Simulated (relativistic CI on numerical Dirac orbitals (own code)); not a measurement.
# Forbidden lines of Sg92+

Calculated at this level of theory: Dirac-Coulomb-Breit CI, separate exchange-only KLI orbitals for each configuration, model QED (radiative potential, 1s self-energy scaled to tabulated hydrogen-like ionisation energies), unscaled Slater integrals (own radial code, finite nucleus).

Configuration list (outside the closed core [Ne]): 3s2 3p2, 3s2 3p 3d, 3s 3p3, 3s2 3d2, 3p4, 3s 3p2 3d, 3p2 3d2, 3s 3p 3d2, 3p3 3d, 3s2 3d 4s, 3s2 3p 4s, 3s2 3d 4p, 3s2 3p 4p, 3s 3p 3d 4s, 3p3 4s, 3s2 3p 4d, 3s 3p 3d 4p, 3s2 3p 4f, 3p3 4p, 3s 3p2 4s, 3p2 3d 4s, 3s 3p2 4p, 3p2 3d 4p, 3s 3p2 4d, 3s2 4s2, 3s 3p2 4f, 3s2 3p 5s, 3s2 4s 4p, 3s2 3p 5p, 3s2 3p 5d, 3s2 4p2, 3s2 3p 5f, 3s2 3p 5g, 3s 3p 4s2, 3s 3p 4s 4p, 3s2 3p 6s. Levels of other configurations are missing.

```csv
λ vac (nm),Lower,Upper,Type,A (s⁻¹),E lower (eV),E upper (eV)
0.37280,3s2 3p2 3P_0 [1],3s 3p2 3d 3D_2 [13],E2,6.65e+10,0.00,3325.78
0.37391,3s2 3p 3d 3F°_3 [11],3s 3p 3d2 3G°_4 [111],E2,1.00e+11,2992.68,6308.58
0.42508,3s 3p2 3d 3D_2 [9],3p2 3d2 3P_0 [79],E2,5.50e+10,2864.66,5781.35
0.42960,3s 3p2 3d 3D_1 [8],3p2 3d2 3F_2 [78],E2,1.63e+10,2851.79,5737.80
0.43153,3s 3p2 3d 3D_2 [9],3p2 3d2 3F_2 [78],E2,3.54e+10,2864.66,5737.80
0.43281,3s2 3p2 3P_0 [1],3s 3p2 3d 3D_2 [9],E2,1.85e+10,0.00,2864.66
0.43411,3s2 3p 3d 3F°_2 [6],3s 3p 3d2 3G°_3 [50],E2,2.49e+10,2531.70,5387.76
0.43636,3s2 3p2 1D_2 [3],3s 3p2 3d 3G_4 [30],E2,1.46e+10,2198.47,5039.78
0.55194,3s2 3p2 3P_1 [2],3s2 3p2 1S_0 [15],M1,8.94e+10,2185.87,4432.19
0.55506,3s2 3p2 1D_2 [3],3s2 3p2 1S_0 [15],E2,1.57e+10,2198.47,4432.19
0.56002,3s2 3p2 3P_1 [2],3s2 3p2 3P_2 [14],M1,4.33e+10,2185.87,4399.81
0.56322,3s2 3p2 1D_2 [3],3s2 3p2 3P_2 [14],E2,1.04e+10,2198.47,4399.81
0.56322,3s2 3p2 1D_2 [3],3s2 3p2 3P_2 [14],M1,4.32e+10,2198.47,4399.81
0.56396,3s2 3p2 3P_0 [1],3s2 3p2 1D_2 [3],E2,5.90e+09,0.00,2198.47
0.56721,3s2 3p2 3P_0 [1],3s2 3p2 3P_1 [2],M1,5.67e+10,0.00,2185.87
0.56939,3s2 3p 3d 3P°_2 [10],3s2 3p 3d 3F°_4 [42],E2,4.43e+09,2988.21,5165.71
0.57001,3s 3p2 3d 3D_2 [9],3s 3p2 3d 3G_4 [30],E2,6.29e+09,2864.66,5039.78
0.57056,3s2 3p 3d 3F°_3 [11],3s2 3p 3d 3F°_4 [42],E2,2.39e+09,2992.68,5165.71
0.57056,3s2 3p 3d 3F°_3 [11],3s2 3p 3d 3F°_4 [42],M1,4.31e+10,2992.68,5165.71
0.57483,3s 3p2 3d 3D_3 [12],3s 3p2 3d 3G_5 [56],E2,5.63e+09,3301.24,5458.11
0.57658,3s 3p2 3d 3D_1 [8],3s 3p2 3d 5D_1 [28],M1,4.38e+10,2851.79,5002.13
0.57743,3s 3p2 3d 3D_1 [8],3s 3p2 3d 5D_0 [27],M1,4.68e+10,2851.79,4998.95
0.58150,3s 3p 3d2 3G°_5 [109],3s 3p 3d2 5G°_6 [245],M1,4.27e+10,6281.16,8413.29
0.58460,3s 3p2 3d 3D_3 [12],3s 3p2 3d 5D_4 [54],M1,4.53e+10,3301.24,5422.10
```

Terms are leading LS components. Brackets give the number of a level in order of energy, since labels repeat. The list gives strong lines, with weight on those to low levels, among the lowest 400 of 1096 levels, so that lines to higher ones, which can be the strongest, are missing. Levels whose partners in the same complex of configurations lie outside the list can be far off, and so can their lines. Rates are taken at the computed energies, electric ones in the length gauge.

At this charge energies of transitions that change n are usually good to better than 1 %, and those within a shell (Δn = 0) to a few per cent.

LS names give the leading component of a level, which can be under half, so a name can repeat, a term be missing and a line seem to break the LS rules.

Timing: the calculation behind this took 2.5 s of wall time on one thread (processor not recorded).
